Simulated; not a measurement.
Several starts with the same atoms were relaxed. SiHCl. Multiplicity 1 throughout.

Calculation: frozen-core CCSD(T)/def2-TZVP, restricted.

```json
[
 {"": "A", "start": "bent 120", "first stationary point": "minimum", "final structure": "same bonds, bent, 96°", "point group": "Cs", "ΔE (kcal/mol)": "0.0"},
 {"": "B", "start": "bent 150", "first stationary point": "minimum", "final structure": "same bonds, bent, 96°", "point group": "Cs", "ΔE (kcal/mol)": "0.0"},
 {"": "C", "start": "linear", "first stationary point": "saddle of order 2 (C∞v; linear; against the end: Cl–Si 2.31 against 2.08 Å; H–Si 1.63 against 1.52 Å; sorted bond angles differing by up to 84°)", "final structure": "same bonds, bent, 96°", "point group": "Cs", "ΔE (kcal/mol)": "0.0"},
 {"": "D", "start": "bent 90", "first stationary point": "minimum", "final structure": "same bonds, bent, 96°", "point group": "Cs", "ΔE (kcal/mol)": "0.0"}
]
```

A symmetric start tends to keep its symmetry and may stop on a saddle point; such points were followed down their imaginary modes. ΔE is the electronic energy of the final structure above the lowest one found. Bonds are judged by distance (1.2 times the sum of covalent radii, 1.32 for bridging hydrogen, 1.5 where pieces are held stiffly; atoms across a flat four-ring of two O, N, S or halogen bridges, and doubly bridged s-block atoms, are not joined). An optimiser finds the nearest stationary point, so a lower structure may exist.
The log notes that the restricted HF determinant, a minimum among restricted ones, is lowered by spin polarisation, as is common in HF with low-lying triplets, stretched bonds or diradicals.
